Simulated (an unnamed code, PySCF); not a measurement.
Reaction (SMILES): CC1=C[CH]1 -> C1[C@]2C[C@H]12
Structures are relaxed separately at B3LYP-D3(BJ)/def2-TZVP in the unnamed code.

Property: isomerisation energy (0 K, with B3LYP-D3(BJ) harmonic zero-point energies from PySCF), in kJ/mol. Correlated levels leave the core frozen unless marked. Open shells are spin-unrestricted. Spin-orbit coupling is left out. Non-relativistic. CBS marks a two-point X^-3 extrapolation of the correlation energy; Hartree-Fock from the larger set. The bracket is a focal-point correction in the basis named.

| level | program | isomerisation energy (kJ/mol) | minus last row |
|---|---|---|---|
| HF/cc-pVTZ | unnamed code | 65.9 | 20.6 |
| RI-HF/aug-cc-pVTZ | unnamed code | 67.1 | 21.8 |
| PBE/def2-TZVPD | unnamed code | 42.1 | -3.2 |
| PBE0/def2-TZVPD | unnamed code | 40.2 | -5.1 |
| TPSSh-D3(BJ)/def2-TZVPD | PySCF + dftd3 | 42.0 | -3.3 |
| TPSSh-D4/def2-TZVPD | PySCF + dftd4 | 41.7 | -3.6 |
| r2SCANh-D4/def2-TZVPD | unnamed code + dftd4 | 42.2 | -3.1 |
| HSE06/def2-TZVPD | unnamed code | 40.5 | -4.8 |
| CAM-B3LYP-D4/def2-TZVPD | unnamed code + dftd4 | 55.7 | 10.4 |
| LC-wPBE-D4/def2-TZVPD | unnamed code + dftd4 | 33.8 | -11.5 |
| wB97X-V/def2-TZVPD | unnamed code | 41.3 | -4.0 |
| B2PLYP-D3(BJ)/def2-TZVPD | unnamed code + dftd3 | 56.1 | 10.8 |
| MP2/STO-3G | unnamed code | 42.1 | -3.2 |
| MP2/6-31G | unnamed code | 73.2 | 27.9 |
| MP2/6-31G* | unnamed code | 38.7 | -6.6 |
| RI-MP2/CBS(cc-pVTZ,cc-pVQZ) | unnamed code | 39.6 | -5.7 |
| SCS-MP2/cc-pVTZ | unnamed code | 44.2 | -1.1 |
| CCSD/cc-pVTZ | unnamed code | 46.3 | 1.0 |
| CCSD(T)/6-31G* | unnamed code | 43.2 | -2.1 |
| CCSD(T)/cc-pVDZ | unnamed code | 41.3 | -4.0 |
| RI-MP2/CBS(cc-pVTZ,cc-pVQZ)+[CCSD(T)-MP2]/cc-pVTZ | unnamed code | 45.3 | 0.0 |
